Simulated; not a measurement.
Harmonic frequencies (cm⁻¹) at PBE0-D4/def2-TZVP from the program: 191, 214, 304, 338, 392, 503, 539, 562, 639, 802, 935, 1042, 2242, 2263, 3845.

Each molecule was computed in one conformer, which needn't be the lowest.

Q: Which molecule is it?
A. `N=C(F)Cl`
B. `OP1[SiH2][Se]1`
C. `ClC1O[SiH2]1`
D. `NB1N=CS1`

A: B.

Wall-clock times of runs on species here: PBE0-D4/def2-TZVP vibrational analysis (4 runs), 40 s to 5.3 min each. They ran on 2 threads of various AMD EPYC and Arm Neoverse processors. Shared hosts; development build.
